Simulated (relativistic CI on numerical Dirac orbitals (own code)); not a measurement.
## Ra⁸¹⁺: computed level list

Calculated at this level of theory: Dirac-Coulomb-Breit CI, KLI orbitals optimised for each configuration, QED by a radiative potential, unscaled Slater integrals (own radial code, finite nucleus).

Configurations in the expansion (outside the closed core 1s2): 2s2 2p3, 2s 2p4, 2p5, 2s2 2p2 3s, 2p4 3s, 2s2 2p2 3p, 2p4 3p, 2s2 2p2 3d, 2p4 3d, 2s 2p3 3s, 2s 2p3 3p, 2s 2p3 3d, 2s2 2p2 4s, 2s2 2p2 4p, 2s2 2p2 4d, 2s2 2p2 4f, 2s2 2p 3s2, 2s2 2p 3s 3p, 2s2 2p 3s 3d, 2s2 2p2 5s, 2s2 2p 3p2, 2s2 2p2 5p, 2s 2p3 4s, 2s2 2p2 5d, 2s2 2p2 5f, 2s2 2p2 5g, 2s 2p3 4p, 2s2 2p 3p 3d, 2s 2p3 4d, 2s 2p3 4f, 2s 2p2 3s2, 2s2 2p 3d2, 2s 2p2 3s 3p, 2s 2p2 3s 3d, 2s 2p2 3p2, 2s 2p2 3p 3d. Levels of other configurations are missing.

The lowest level is 2s2 2p3 2P°_3/2, with 49 % of that term; Hund's rules for 2s2 2p3 give 4S° with J = 3/2, of which the calculation keeps J, while another term leads.

```
No.  Configuration  Term    J   E (eV)    %  Next component (%)  Landé g
  1        2s2 2p3   2P°  3/2      0.0   49              27 2D°    1.289
  2        2s2 2p3   4S°  3/2   3170.5   56              44 2D°    1.419
  3        2s2 2p3   2D°  5/2   3192.6  100                        1.144
  4        2s2 2p3   2P°  1/2   3264.6  100                        0.591
  5         2s 2p4    4P  5/2   3634.8   68               32 2D    1.418
  6         2s 2p4    2S  1/2   3772.5   66               24 4P    1.949
  7         2s 2p4    2P  3/2   3774.0   53               34 2D    1.153
  8        2s2 2p3   2P°  3/2   6446.1   50              28 2D°    1.275
  9         2s 2p4    4P  3/2   6844.0   86                9 2D    1.577
 10         2s 2p4    2D  5/2   6888.0   68               32 4P    1.266
 11         2s 2p4    2P  1/2   6979.9   66               34 4P    1.317
 12         2s 2p4    2D  3/2   6984.9   56               42 2P    0.980
 13            2p5   2P°  3/2   7497.8   99                        1.282
 14         2s 2p4    4P  1/2  10179.4   42               34 2S    1.886
 15            2p5   2P°  1/2  10709.0  100                        0.591
 16     2s2 2p2 3s    4P  1/2  12395.8   45               32 2S    1.975
 17     2s2 2p2 3p   2P°  1/2  12536.7   47              38 4D°    0.635
 18     2s2 2p2 3p   2P°  3/2  13488.8   36              19 4D°    1.312
 19     2s2 2p2 3d    2D  3/2  13597.3   44               32 4F    0.776
 20     2s2 2p2 3d    2D  5/2  13836.1   37               18 4D    1.180
 21     2s2 2p2 3s    4P  3/2  15592.5   88               10 2P    1.638
 22     2s2 2p2 3s    2P  1/2  15605.6   67               33 4P    1.279
 23     2s2 2p2 3s    2D  5/2  15611.4   66               34 4P    1.284
 24     2s2 2p2 3s    2D  3/2  15620.9   64               35 2P    0.929
 25     2s2 2p2 3p   4P°  1/2  15730.4   49              28 4D°    1.719
 26     2s2 2p2 3p   4D°  3/2  15736.3   54              23 2D°    1.107
 27     2s2 2p2 3p   2F°  5/2  15748.3   51              30 2D°    1.020
 28     2s2 2p2 3p   2P°  3/2  15810.1   43              25 2D°    1.282
 29      2s 2p3 3s   4P°  5/2  16006.2   49              24 6S°    1.561
 30      2s 2p3 3s   2P°  3/2  16044.7   36              24 4S°    1.392
```

Energies count from the lowest computed level; ° marks odd parity.

The mean weight of the leading LS term, summed over parents, in these 30 levels is 61 %, and that of the leading jj configuration (from the same eigenvectors) 100 %, so jj coupling describes them better and the LS labels are nominal.

At this charge energies of transitions that change n are usually good to better than 1 %, and those within a shell (Δn = 0) to a few per cent.

LS names give the leading component of a level, which can be under half, so a name can repeat, a term be missing and a line seem to break the LS rules.

Run time: the run behind this needed 3.6 s of wall time on one thread (processor not recorded).
